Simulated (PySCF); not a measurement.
Compound: C4H9NO2.
Cartesian coordinates in Å at the PBE0-D3(BJ)/def2-SVP level; atoms count from 1:
```xyz
16
C4H9NO2 angstrom
C     -0.8383   -0.6315   -1.0752
C     -0.0341    0.0262    0.0401
C      1.1012    0.8772   -0.5170
C      0.4597   -0.9838    1.0574
N     -0.9951    1.0028    0.7365
O     -1.2191    0.8475    1.9125
O     -1.4692    1.8741    0.0448
H     -0.1860   -1.3108   -1.6427
H     -1.6732   -1.2197   -0.6657
H     -1.2419    0.1268   -1.7591
H      0.7112    1.6427   -1.2007
H      1.6556    1.3745    0.2928
H      1.8021    0.2330   -1.0672
H      1.1461   -1.6825    0.5567
H     -0.3710   -1.5580    1.4886
H      0.9974   -0.4940    1.8800
```

Computed at PBE0/pcSseg-1 (PySCF, non-relativistic), with Q(14N) = 0.02044 b, Q(17O) = −0.0256 b: N5, 14N (I = 1): χzz = -1.753 MHz, η = 0.551; O6, 17O (I = 5/2): χzz = 14.32 MHz, η = 0.452; O7, 17O (I = 5/2): χzz = 13.88 MHz, η = 0.523.

(1) Where would the pure quadrupole (NQR) lines of 14N at N5 fall for the rigid, isolated species?

(2) Where would the pure quadrupole (NQR) lines of 17O at O6 fall for the rigid, isolated species?

(3) Where would the pure quadrupole (NQR) lines of 17O at O7 fall for the rigid, isolated species?

Answers

(1) From ν± = (3/4)|χ|(1 ± η/3) and ν0 = |χ|η/2: ν+ 1.556 MHz, ν− 1.073 MHz, ν0 0.483 MHz (nitro nitrogen).

(2) From the eigenvalues of H = χ/[4I(2I − 1)] × [3Iz² − I(I + 1) + η(Ix² − Iy²)], steps between neighbouring levels, labelled as for η = 0: ±1/2↔±3/2 2.580 MHz, ±3/2↔±5/2 4.140 MHz (nitro oxygen).

(3) From the eigenvalues of H = χ/[4I(2I − 1)] × [3Iz² − I(I + 1) + η(Ix² − Iy²)], steps between neighbouring levels, labelled as for η = 0: ±1/2↔±3/2 2.628 MHz, ±3/2↔±5/2 3.971 MHz (nitro oxygen).

In a crystal, neighbours and librations shift these lines. With so small a basis the couplings can be 20 % off.

Time and hardware: the PBE0/pcSseg-1 NMR shielding run behind this (16 atoms in its input) took 18 s of wall time on one thread of Intel Xeon 6975P-C, with a peak memory of 0.96 GiB. The host was shared with other jobs.
